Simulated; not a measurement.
`C#C[SiH2]P` + `C1N[SiH2]1` → `PN1C[SiH2]1` + `C#C[SiH3]` at 500 K and 1 bar (cleavage of the P–Si bond).

Calculated with an electronic-structure code (gas phase, PBE0-D4/def2-TZVP geometries, no zero-point term in ΔE). CCSD(T)/CBS is the MP2 limit (def2-TZVPP, def2-QZVPP) plus CCSD(T) − MP2 in def2-TZVPP, frozen cores. Each species was taken in one conformer, which may not be the lowest.

| species | CCSD(T)/CBS energy (Eh) | H − E (kJ/mol) | S (J/(mol·K)) |
| --- | --- | --- | --- |
| `C#C[SiH2]P` | -709.06864 | 185.0 | 391.8 |
| `C1N[SiH2]1` | -384.79623 | 184.4 | 311.5 |
| `PN1C[SiH2]1` | -726.33407 | 217.1 | 377.5 |
| `C#C[SiH3]` | -367.52081 | 145.9 | 311.6 |

H − E and S are ideal-gas, rigid-rotor, harmonic terms from PBE0-D4/def2-TZVP, for one conformer and one mirror image of each species. 1 Eh = 2625.50 kJ/mol, R = 8.31446 J/(mol·K).

**Question.** By hand: ΔE, ΔH, ΔS and ΔG.

**Answer.** ΔE = (-726.33407) + (-367.52081) − (-709.06864) − (-384.79623) = 0.00999 Eh = 26.2 kJ/mol. Δ(H − E) = 217.1 + 145.9 − 185.0 − 184.4 = -6.4, so ΔH = 19.8 kJ/mol. ΔS = 377.5 + 311.6 − 391.8 − 311.5 = -14.2 J/(mol·K). ΔG = 19.8 − 500 × (-14.2)/1000 = 26.9 kJ/mol.

**Question.** By hand: the equilibrium constant, and the temperature at which ΔG would vanish if ΔH and ΔS stayed fixed.

**Answer.** log₁₀ K = −ΔG/(RT ln 10) = -2.8. ΔH and −TΔS have one sign here, so there is no such temperature.

TΔS isn't small against ΔH here. A doubt of 5 kJ/mol in ΔE shifts log₁₀ K by 0.5 here. Other conformers and mirror images would add mixing entropy, several J/(mol·K) or more a flexible species. These are equilibria of isolated gas molecules and say nothing of rates. Largest T1 diagnostic: 0.014 (customary marks: 0.02 for closed shells, 0.045 for open ones).

Wall-clock times of runs on species here (7 to 10 atoms): PBE0-D4/def2-TZVPP single point (4 runs), 0.85 to 4.3 s each; MP2/def2-QZVPP single point (4 runs), 4.9 to 27 s each; PBE0-D4/def2-TZVP relaxation (4 runs), 4.9 to 45 s each; CCSD(T)/def2-TZVPP single point (4 runs), 6.5 s to 1.9 min each; PBE0-D4/def2-TZVP vibrational analysis (4 runs), 29 s to 3.1 min each. They ran on 2 threads of Arm Neoverse V1 (where recorded). Some hosts were shared, so the times are rough. The program was a development build.
